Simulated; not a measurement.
Reactions of CH$_{8}$O$_{2}$Si$_{2}$ (`C[SiH](O)[SiH2]O`).

Program: an electronic-structure code. Geometries: PBE0-D4/def2-TZVP. ΔE: electronic, gas phase. CCSD(T)/CBS is the MP2 limit (def2-TZVPP, def2-QZVPP) plus CCSD(T) − MP2 in def2-TZVPP, frozen cores. This one scheme is used for every species, atoms too. Functionals use def2-TZVPP. B3LYP here is the variant with VWN-RPA as its local correlation; programs differ in this. Open shells (•) are unrestricted, without spin–orbit coupling. Spin–orbit coupling would lower the free atoms: a little for C, O, Si. Bonds to Br are less sure, by a few kJ/mol each and by 10 to 20 or more in all where they break to atoms, as the def2 sets lack core-valence functions. Scalar relativity is left out up to krypton. One conformer a species, not always the lowest.

```csv
reaction,B3LYP-D4 (kJ/mol)
`C[SiH](O)[SiH2]O` → `O[SiH2]`• + `C[SiH]O`•,313
`C[SiH](O)[SiH2]O` + `O[SiH](O)C[SiH2]F` → `C[SiH](F)[SiH2]O` + `O[SiH2]C[SiH](O)O`,3
`C[SiH](O)[SiH2]O` + HCl → `O[SiH2][SiH](O)Cl` + CH₄,-114
`C[SiH](O)[SiH2]O` + HBr → `C[SiH](O)Br` + `O[SiH3]`,-118
`C[SiH](O)[SiH2]O` + `N[Si](O)(Cl)Cl` → `O[SiH2]N[Si](O)(Cl)Cl` + `C[SiH2]O`,-89
`C[SiH](O)[SiH2]O` + `O[SiH](O)F` → `C[Si@H](O)O[Si@@H](O)F` + `O[SiH3]`,-151
`C[SiH](O)[SiH2]O` + `COCF` → `COC[SiH2]O` + `C[SiH](O)F`,-194
`C[SiH](O)[SiH2]O` + H–F → `C[SiH](F)[SiH2]O` + H₂O,-43
`C[SiH](O)[SiH2]O` + `C=C` → `C=C[SiH](O)[SiH2]O` + CH₄,-6
`C[SiH](O)[SiH2]O` → C• + 8 H• + 2 O• + 2 Si•,4643
```

(1) Give the CCSD(T)/CBS values in the same order. (Best estimate.)

Largest T1 diagnostic: 0.015, for `O[SiH2]`•.

Results:

(1) The calculation gave: 334, 4, -111, -125, -92, -153, -206, -41, -4, 4674 kJ/mol.

Wall times of runs on species here (2 to 14 atoms): PBE0-D4/def2-TZVPP single point (24 runs), 0.15 to 16 s each on 2 to 4 threads, plus one NVIDIA H100 GPU for 5 of the runs; PBE0-D4/def2-TZVP vibrational analysis (16 runs), 0.8 s to 11 min each on 2 to 4 threads. They ran on various AMD EPYC and Arm Neoverse processors (where recorded). Some hosts and some GPUs were shared with other jobs. The program was a development build.
